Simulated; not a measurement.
The numbers below are computed, except where a source is named.
All-electron atom: U XXXVIII in [Kr] 4d8 4f9 5f2 (not the ground configuration).

Code: a radial shooting solver on a logarithmic mesh with Libxc functionals. Model: scalar-relativistic Kohn-Sham, XLYP, spin-polarised, spherical densities, finite nucleus; open shells are filled with parallel spins first (spin-orbit coupling, left out, can overturn this in heavy ions); Fermi nuclear charge, rms radius 5.8571 fm.

Energy parts (Ry):
total: -54300.6759
kinetic: 64023.3140
electron-nucleus: -131796.2195
Hartree: 14306.9429
exchange-correlation: -834.7133

Orbitals (lengths in bohr, moments of r in powers of bohr; <r^-3> diverges for s and p1/2; r(max) is where P^2 peaks):
orbital  occ.  eigenvalue (Ry)  <1/r>  <r^-3>    r(max)
1s up       1        -8626.019  122.6       -  0.008130
1s down     1        -8626.017  122.6       -  0.008130
2s up       1        -1697.389  28.91       -   0.04831
2s down     1        -1697.184  28.91       -   0.04830
2p up       3        -1428.908  24.16   47550   0.04125
2p down     3        -1428.731  24.17   47560   0.04125
3s up       1        -503.6620  10.69       -    0.1365
3s down     1        -502.9747  10.70       -    0.1364
3p up       3        -428.9235  9.360   11620    0.1391
3p down     3        -428.1965  9.370   11650    0.1391
3d up       5        -364.3358  8.687    1295    0.1136
3d down     5        -363.6952  8.695    1298    0.1135
4s up       1        -196.9428  4.833       -    0.2994
4s down     1        -195.7511  4.824       -    0.2995
4p up       3        -171.3740  4.305    3371    0.3176
4p down     3        -170.2411  4.295    3353    0.3177
4d up       5        -146.2719  3.953   355.9    0.3166
4d down     3        -145.1366  3.944   353.8    0.3169
4f up       7        -120.9051  3.670   84.65    0.2676
4f down     2        -119.6918  3.666   84.53    0.2679
5f up       2        -69.61737  1.973   30.88    0.6554
5f down     0        -68.95650  1.964   30.66    0.6586

The highest occupied level is 5f up at -947.19 eV. Summed over all electrons, <r^2> = 4.454 bohr^2, which gives a Langevin (diamagnetic) susceptibility term of -3.53 x 10^-6 cm^3/mol.

Timing: the calculation behind this took 0.34 s on one thread (processor not recorded).
